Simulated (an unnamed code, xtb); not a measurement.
## Two conformers of C3H10Sn

Structure I: `C[CH2][SnH2][CH3]`, a singlet. Structure II: `C[CH2][SnH2][CH3]`, a singlet. Both are isolated molecules in the gas phase, relaxed with B3LYP-D3(BJ)/def2-SVP.

I (Å):

```tsv
atom	x (Å)	y (Å)	z (Å)
C	-2.6896	-1.0133	-0.3579
C	-1.2124	-0.6751	-0.5672
C	-2.0094	2.4925	-1.9635
Sn	-0.7995	1.4665	-0.4787
H	-3.3304	-0.5383	-1.1193
H	-2.8708	-2.1006	-0.4152
H	-3.0510	-0.6756	0.6276
H	-0.5806	-1.1652	0.1909
H	-0.8597	-1.0295	-1.5495
H	0.8744	1.7725	-0.7757
H	-1.2001	2.0624	1.0937
H	-3.0750	2.2950	-1.7762
H	-1.7513	2.1321	-2.9701
H	-1.8350	3.5770	-1.9170
```

II (Å):

```xyz
14

C    -0.5396   -0.6243   -2.7499
C     0.0821   -0.5409   -1.3550
C     1.8493    1.3893    1.0894
Sn    1.0019    1.3880   -0.9107
H    -0.9934   -1.6136   -2.9348
H    -1.3333    0.1282   -2.8892
H     0.2092   -0.4574   -3.5417
H     0.8645   -1.3061   -1.2224
H    -0.6725   -0.7229   -0.5722
H     2.2434    1.7095   -2.0699
H    -0.1906    2.6329   -1.0392
H     2.3124    2.3626    1.3062
H     1.0594    1.1970    1.8301
H     2.6146    0.6038    1.1716
```

**Question.** Which of the two would you expect CCSD(T)/def2-SVP + ΔMP2/def2-TZVPP electronic energies to favour?

**Answer.** Too close to call at this level: CCSD(T)/def2-SVP + ΔMP2/def2-TZVPP gives E(II) − E(I) = +0.10 kcal/mol.

The same difference at several levels:

| level | geometry | E(II) − E(I) (kcal/mol) | departure from the last row (kcal/mol) | job, with rough time for the two |
| --- | --- | --- | --- | --- |
| B3LYP-D3(BJ)/def2-SVP | B3LYP-D3(BJ)/def2-SVP | +0.12 | +0.02 | optimisation, 38 s |
| HF/def2-SVP | B3LYP-D3(BJ)/def2-SVP | −0.14 | −0.24 | part of the CCSD(T) run |
| MP2/def2-SVP | B3LYP-D3(BJ)/def2-SVP | +0.04 | −0.06 | part of the CCSD(T) run |
| CCSD(T)/def2-SVP | B3LYP-D3(BJ)/def2-SVP | +0.02 | −0.08 | single point |
| CCSD(T)/def2-SVP + ΔMP2/def2-TZVPP | B3LYP-D3(BJ)/def2-SVP | +0.10 |  | single point, 49 s |

The largest departure from CCSD(T)/def2-SVP + ΔMP2/def2-TZVPP is that of HF/def2-SVP, 0.24 kcal/mol. Levels run at GFN2-xTB geometries aren't shown. The last row adds to CCSD(T) the change of the MP2 difference between the two basis sets, here +0.08 kcal/mol.

With harmonic frequencies from B3LYP-D3(BJ)/def2-SVP (ideal gas, rigid rotor, one conformer each, 298.15 K, 1 atm): on the last row, ΔE + ΔZPE = +0.08 kcal/mol. A mode under 50 cm⁻¹ makes harmonic enthalpies and free energies unreliable, so none is given.

The correlated steps freeze 7 core orbitals; the filled d shell of Sn is correlated, in a basis made for valence electrons. Atoms past krypton carry core potentials in the def2 sets and no spin–orbit term is included. Run with the unnamed code; the last row on 2 threads of Arm Neoverse V2 on a shared host.

Run times: on 2 threads of Arm Neoverse V2. The machines were shared, so the times are rough. The unnamed code was a development build.
